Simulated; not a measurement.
Dispersion coefficients C6 (hartree bohr^6) between ground-configuration atoms and ions, from the Casimir-Polder integral (3/pi) of alpha_A(iw) alpha_B(iw). Method: non-relativistic Kohn-Sham, exchange-only LDA, spin-polarised, spherical densities, point nucleus; open shells are filled with parallel spins first (spin-orbit coupling, left out, can overturn this in heavy ions); computed with a radial shooting solver on a logarithmic mesh with Libxc functionals. Response by self-consistent Sternheimer equations with the Hartree and adiabatic exchange-only LDA kernel. For heavy and open-shell atoms this level of theory can miss by tens of per cent.

\begin{tabular}{lrrrrrrrrr}
C6 & N+ & Si3+ & Pd+ & N & Be+ & Mo+ & As3+ & Ga & Cr+ \\ \hline
N+ & 8.960 &  &  &  &  &  &  &  &  \\
Si3+ & 9.990 & 12.39 &  &  &  &  &  &  &  \\
Pd+ & 25.99 & 29.03 & 75.69 &  &  &  &  &  &  \\
N & 16.53 & 19.26 & 47.90 & 31.10 &  &  &  &  &  \\
Be+ & 17.96 & 24.80 & 52.59 & 36.26 & 57.03 &  &  &  &  \\
Mo+ & 36.12 & 42.94 & 105.1 & 68.38 & 83.86 & 151.9 &  &  &  \\
As3+ & 13.97 & 16.03 & 40.62 & 26.04 & 29.52 & 57.21 & 22.02 &  &  \\
Ga & 63.19 & 84.99 & 184.9 & 126.0 & 191.9 & 290.1 & 103.2 & 649.9 &  \\
Cr+ & 22.79 & 27.40 & 66.51 & 43.29 & 54.63 & 96.78 & 36.22 & 188.6 & 61.91 \\
\end{tabular}

Static polarisabilities (bohr^3): N+ ([He] 2s2 2p2) 4.091, Si3+ ([Ne] 3s1) 6.744, Pd+ ([Kr] 4d9) 12.39, N ([He] 2s2 2p3) 8.908, Be+ ([He] 2s1) 21.38, Mo+ ([Kr] 4d5) 23.13, As3+ ([Ar] 3d10 4s2) 6.995, Ga ([Ar] 3d10 4s2 4p1) 76.10, Cr+ ([Ar] 3d5) 16.16. The combination rule 2 Ca Cb / ((alpha_b/alpha_a) Ca + (alpha_a/alpha_b) Cb) gives 26.02 for N+-Pd+, against 25.99 from the integral.

Run times: 9 timed runs behind this took 0.09 to 0.84 s of wall time each (median 0.45 s), on one thread (processor not recorded).
